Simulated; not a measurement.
A set of 12 reactions (substitution), with CCSD(T)/CBS values in kJ/mol:

```
                                                                            reaction     ΔE
                                                   `CCC(C)S` + H–F → `CC(F)S` + `CC`   42.6
                                            `O=COC[SiH3]` + CH₃OH → `COCOC=O` + SiH₄   28.0
                        `CCCC(C)(C)CC` + `[GeH3][SeH]` → `C[Se][GeH3]` + `CCCC(C)CC`   12.3
                               `CC(C)C(C)S` + `BO[SiH2]S` → `BO[SiH2]SC` + `CCC(C)S`   13.7
`CC[SiH2]N` + `[CH3][Sn]([OH])([Cl])[Cl]` → `CC[O][Sn]([CH3])([Cl])[Cl]` + `N[SiH3]`   74.7
                                    `ClC[SiH2][TeH]` + HCl → `ClCCl` + `[SiH3][TeH]`   72.3
                            `[SiH3]CSSS` + `[OH][SbH2]` → `[SiH3]C[O][SbH2]` + `SSS`   75.2
                                    `O[SiH2][CH2][GeH3]` + HBr → `O[SiH2]CBr` + GeH₄   52.1
                                      `C[SiH](Cl)Cl` + `CSS` → `CSSC` + `Cl[SiH2]Cl`   53.7
                                      `[GeH3][CH]1C=N1` + `C=N` → `C=NC1C=N1` + GeH₄    6.4
                      `N#C[Si](C#N)(C#N)C#N` + `OCF` → `N#COCF` + `N#C[SiH](C#N)C#N`  106.9
                                     `OCO[SiH3]` + `NC=C=O` → `O=C=CNCO` + `O[SiH3]`   -6.7
```

Isolated molecules relaxed with PBE0-D4/def2-TZVP; ΔE leaves out vibrations. CCSD(T)/CBS adds triple-zeta CCSD(T) − MP2 to the extrapolated MP2 energy (def2 sets, frozen cores). This one scheme is used for every species. Functionals use def2-TZVPP. def2 core potentials past Kr. For Br, Ge, Sb, Se, Sn, Te outer-core shells are correlated without core-valence functions, which leaves a few kJ/mol of doubt a bond. Scalar relativity is left out up to krypton. One conformer a species, not always the lowest.

(1) Give the mean, mean absolute and largest difference (level minus CCSD(T)/CBS, kJ/mol) for: PBE-D4, r2SCAN-D4, PBE0-D4, ωB97X-V, B2PLYP, PBE0, HF/def2-TZVPP, MP2/def2-TZVPP, SCS-MP2/def2-TZVPP, CCSD/def2-TZVPP, CCSD(T)/def2-TZVPP, MP2/def2-QZVPP, MP2/CBS(def2), CCSD/CBS(def2). (An estimate is asked.)

The largest T1 diagnostic in the set is 0.015, for `NC=C=O` (customary mark 0.02).

CCSD(T)/CBS is a level of theory with its own doubt, and the functionals carry their triple-zeta basis error, so these figures describe this set and don't rank the functionals.

Answers

(1) Computed: 
```csv
level,mean,mean absolute,largest
PBE-D4,-6.6,7.3,-19.8
r2SCAN-D4,-5.4,6.4,-21.6
PBE0-D4,-4.4,5.4,-18.3
ωB97X-V,-5.9,6.8,-19.2
B2PLYP,-5.7,6.4,-20.5
PBE0,-6.4,8.0,-20.7
HF/def2-TZVPP,-10.9,12.6,-34.5
MP2/def2-TZVPP,2.3,3.2,8.5
SCS-MP2/def2-TZVPP,-1.5,2.0,-6.2
CCSD/def2-TZVPP,-1.6,3.0,-7.0
CCSD(T)/def2-TZVPP,-1.2,2.5,-6.5
MP2/def2-QZVPP,3.0,3.7,10.9
MP2/CBS(def2),3.5,4.3,12.5
CCSD/CBS(def2),-0.4,1.1,-2.9
```

Wall times of runs on species here (2 to 26 atoms): PBE-D4/def2-TZVPP single point (46 runs), 0.2 to 11 s each on 2 to 6 threads, plus one NVIDIA H100 GPU for 5 of the runs; wB97X-V/def2-TZVPP single point (46 runs), 0.4 to 23 s each on 2 to 6 threads, plus one NVIDIA H100 GPU for 5 of the runs; MP2/def2-QZVPP single point (35 runs), 4.3 to 77 s each on 2 to 6 threads, plus one NVIDIA H100 GPU for 5 of the runs; PBE0-D4/def2-TZVP vibrational analysis (37 runs), 1.2 s to 9.3 min each on 2 to 4 threads, plus one NVIDIA H100 GPU for 2 of the runs. They ran on various AMD EPYC, Arm Neoverse and Intel Xeon processors (where recorded). Some hosts and some GPUs were shared, and the program was a development build.
